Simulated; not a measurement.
An input meant for the cluster NiO₂⁻ (charge -1, doublet; scaled by 1.05).

```yaml
crystal:
  periodic: [false, false, false]
  atoms:
    - {symbol: Ni, position_ang: [-0.027117, -0.014624, 0.000441]}
    - {symbol: O, position_ang: [-1.539147, -0.830110, 0.025200]}
    - {symbol: O, position_ang: [1.566265, 0.844734, -0.025631]}
basis:
  gaussian: {orbitals: x2c-TZVPPall}
total_charge: -1
magnetization: {spin_polarized: true, initial_magnetization: 1}
hamiltonian: {xc: {name: CCSD(T)}}
```

```sh
$ dft run in.yaml --threads 4 --pin off --events-out ev --progress --plain --max-ram 3916MiB
```

Shortened log:

```
Error: YAML parse error: error: line 11 column 19: hamiltonian.xc: no functional is named "CCSD(T)"; the names, which are not case-sensitive, are SVWN5, SPW92, PBE, PBE0, PBEsol, revPBE, revPBE0, RPBE, rPW86-PBE, HSE06, wPBEh, LC-wPBE, HISS, HF, BLYP, B3LYP, B3LYP5, BHLYP, CAM-B3LYP, r2SCAN, r2SCANh, r2SCAN0, r2SCAN50, B97, wB97, wB97X, wB97X-V, B97M-V, wB97M-V, B2PLYP, B2GP-PLYP, PBE0-DH, PBE-QIDH
 9 | total_charge: -1
10 | magnetization: {spin_polarized: true, initial_magnetization: 1}
11 | hamiltonian: {xc: {name: CCSD(T)}}
```

(1) What is wrong with this run?

Results:

(1) The method's name isn't one that the program takes here. The input was rejected before any iteration.

Run time: the calculation behind this (3 atoms in its input) lasted 0.05 s of wall time on 4 threads of Arm Neoverse V2. The host was shared, so the time is rough. The program was a development build.
